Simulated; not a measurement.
Values are calculated unless marked as measured or tabulated.
The nuclear charge of the polonium ion Po2+ is varied continuously with 82 electrons held in [Hg] 6p2. Code: a radial shooting solver on a logarithmic mesh with Libxc functionals. Model: scalar-relativistic Kohn-Sham, LDA (Slater exchange, Perdew-Wang correlation), spin-polarised, spherical densities, finite nucleus; open shells are filled with parallel spins first (spin-orbit coupling, left out, can overturn this in heavy ions); Fermi nuclear charge, rms radius 5.5628 fm. By the Hellmann-Feynman theorem dE/dZ = E(electron-nucleus)/Z, the electronic potential at the nucleus (averaged over a nucleus of fixed radius). The scalar-relativistic energy here is not variational (the density holds large components alone), so the two differ by a part that grows with Z.

| Z | E (hartree) | E(electron-nucleus)/Z (hartree) | HOMO | e(HOMO) (eV) | <r> HOMO (bohr) |
|---|---|---|---|---|---|
| 83 | -21512.4803 | -647.484 | 6p | -12.189 | 2.772 |
| 83.25 | -21676.3734 | -650.564 | 6p | -14.508 | 2.681 |
| 83.5 | -21841.0571 | -653.651 | 6p | -16.926 | 2.601 |
| 83.75 | -22006.5329 | -656.744 | 6p | -19.438 | 2.529 |
| 84 | -22172.8026 | -659.843 | 6p | -22.041 | 2.463 |
| 84.25 | -22339.8680 | -662.948 | 6p | -24.730 | 2.402 |
| 84.5 | -22507.7310 | -666.061 | 6p | -27.505 | 2.346 |
| 84.75 | -22676.3935 | -669.180 | 6p | -30.361 | 2.294 |
| 85 | -22845.8575 | -672.306 | 6p | -33.297 | 2.246 |

The central difference of E at Z = 84 is -666.670 hartree, to compare with the third column; the second derivative is -12.7 hartree.

Run times: 9 timed runs behind this took 0.22 to 0.25 s of wall time each (median 0.23 s), on one thread (processor not recorded).
